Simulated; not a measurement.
```yaml
crystal:
  periodic: [false, false, false]
  atoms:
    - {symbol: Sr, position_ang: [0.517703, 3.963376, -0.058826]}
    - {symbol: Sr, position_ang: [2.051221, -0.252028, 0.639939]}
    - {symbol: Sr, position_ang: [-2.885415, 5.674730, -0.236237]}
    - {symbol: Sr, position_ang: [2.894452, -5.672752, 0.124947]}
    - {symbol: Sr, position_ang: [-2.127172, 0.242209, 0.318882]}
    - {symbol: Sr, position_ang: [-0.497214, -3.961826, -0.207377]}
    - {symbol: S, position_ang: [0.483750, -6.642118, -0.223856]}
    - {symbol: S, position_ang: [-2.268344, 3.025713, -0.156872]}
    - {symbol: S, position_ang: [2.269575, -3.024557, 0.134429]}
    - {symbol: S, position_ang: [-0.450857, 6.645521, -0.179938]}
    - {symbol: S, position_ang: [-2.708683, -2.314327, -0.314885]}
    - {symbol: S, position_ang: [2.720982, 2.316049, 0.159783]}
basis:
  gaussian: {orbitals: def2-TZVPD}
magnetization: {spin_polarized: true, initial_magnetization: 2}
hamiltonian: {xc: pbe0, dispersion: d4}
scf: {omitted_lower_state_checks: [starts]}
output: {orbitals: {seedname: orbitals}}
```

```sh
$ dft run in.yaml --threads 4 --pin off --events-out ev --progress --plain --max-ram 6963MiB
```

Task: Does this run fit into the memory that it is given?

Result: No. It has 474 basis functions, and the program plans for 9 GiB where 7 GiB are given.

The PBE0-D4/def2-TZVPD single point behind this (12 atoms in its input) lasted 27 s of wall time on 4 threads of Intel Xeon at 2.5 GHz. The host was shared, so the time is rough. The program was a development build.
